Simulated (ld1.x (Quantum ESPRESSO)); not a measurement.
**Pseudopotential generation for Lr (Z = 103): TM, revPBE, scalar-relativistic.**

Lr, norm-conserving Troullier–Martins (Kleinman–Bylander form), made with ld1.x (Quantum ESPRESSO) 7.5 (revPBE, scalar-relativistic). Core [Xe] 4f14 5d10, reference 5f14 6s2 6p6 6d0 7s2 7p1. Waves: 6s (bound): rc 1.25 bohr; 6d (bound, empty): rc 2.70 bohr; 5f (bound): rc 0.85 bohr; 6p (bound): rc 1.60 bohr. Local part: the p channel. Core correction: none.

Occupied shells without a wave of their own: 7p, 7s. They enter only through the test configuration that unscreens the potential.

All-electron outer shells of the reference configuration (revPBE, scalar-relativistic, ld1.x):

```json
{"shell": "5p", "level (eV)": "-321.85", "outermost node (bohr)": "0.34", "outermost maximum (bohr)": "0.58"}
{"shell": "5d", "level (eV)": "-160.59", "outermost node (bohr)": "0.36", "outermost maximum (bohr)": "0.64"}
{"shell": "6s", "level (eV)": "-73.68", "outermost node (bohr)": "0.62", "outermost maximum (bohr)": "1.07"}
{"shell": "6p", "level (eV)": "-32.32", "outermost node (bohr)": "0.72", "outermost maximum (bohr)": "1.32"}
{"shell": "5f", "level (eV)": "-14.31", "outermost node (bohr)": "0.35", "outermost maximum (bohr)": "0.76"}
{"shell": "7s", "level (eV)": "-6.50", "outermost node (bohr)": "1.40", "outermost maximum (bohr)": "2.83"}
{"shell": "6d", "level (eV)": "-2.88", "outermost node (bohr)": "0.86", "outermost maximum (bohr)": "2.02"}
{"shell": "7p", "level (eV)": "-1.87", "outermost node (bohr)": "1.84", "outermost maximum (bohr)": "4.27"}
```

Question: Is a potential produced?

Answer: No. ld1.x (Quantum ESPRESSO) 7.5 stopped with "run_pseudo: Errors in PS-KS equation": the pseudo-atom solver did not find the valence states with the expected number of nodes, which is the usual sign of a ghost state. Before that it printed "Warning: n=3, l=1 expected 1 nodes, found 0".

Run time: the run behind this lasted 0.6 s of wall time on one thread (processor not recorded).
